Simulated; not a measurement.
Values are calculated unless marked as measured or tabulated.
Correlation energies from several functionals, in hartree. Species: Rg [Rn] 5f14 6d10 7s1; C3+ [He] 2s1. Code: a radial shooting solver on a logarithmic mesh with Libxc functionals. Model: non-relativistic Kohn-Sham, PBE, spin-polarised, spherical densities, point nucleus. Every spin shell is full or empty, so the densities are truly spherical. Functionals are evaluated on that one density, not self-consistently.

functional	Rg	C3+
PW92	-12.087	-0.20312
VWN5	-12.133	-0.20411
PBE	-7.3495	-0.056357
PBEsol	-8.1628	-0.072705
P86	-8.2115	-0.061342
PW91	-7.8488	-0.067603
AM05	-11.469	-0.17775
revTPSS	-7.3933	-0.057205
SCAN	-7.4014	-0.054716
Tao-Mo	-7.2214	-0.039256

Time and hardware: of two timed runs behind this, the shorter took 0.12 s of wall time and the longer 0.53 s, on one thread (processor not recorded).
